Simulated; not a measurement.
Db XCVII, configuration [He] 2s2 2p5 (the NIST ground configuration).

Method: scalar-relativistic Kohn-Sham, PBE, spin-polarised, spherical densities, finite nucleus; open shells are filled with parallel spins first (spin-orbit coupling, left out, can overturn this in heavy ions); Fermi nuclear charge, rms radius 5.96 fm (estimated from 0.836 A^(1/3) + 0.57 fm); computed with a radial shooting solver on a logarithmic mesh with Libxc functionals.

Energy parts (eV):
| part | energy |
|---|---|
| total | -639193.30 |
| kinetic | 886128.59 |
| electron-nucleus | -1548979.68 |
| Hartree | 29232.67 |
| exchange-correlation | -5574.89 |

Orbitals (lengths in bohr, moments of r in powers of bohr; <r^-3> diverges for s and p1/2):
orbital  occ.  eigenvalue (eV)      <r^2>  <r^-3>
1s up       1        -173299.4  0.0001751       -
1s down     1        -173277.3  0.0001751       -
2s up       1        -42783.99   0.002496       -
2s down     1        -42745.35   0.002497       -
2p up       3        -35905.54   0.002397   89130
2p down     2        -35863.38   0.002400   89070
3s up       0        -17553.12    0.01422       -
3s down     0        -17541.46    0.01423       -
3p up       0        -15567.48    0.01543   27750
3p down     0        -15555.55    0.01545   27730
3d up       0        -14539.98    0.01223    2815
3d down     0        -14526.40    0.01225    2807

The highest occupied level is 2p down at -35863 eV. Spin moment in Bohr magnetons: 1.

The calculation behind this took 0.14 s (wall time) on one thread (processor not recorded).
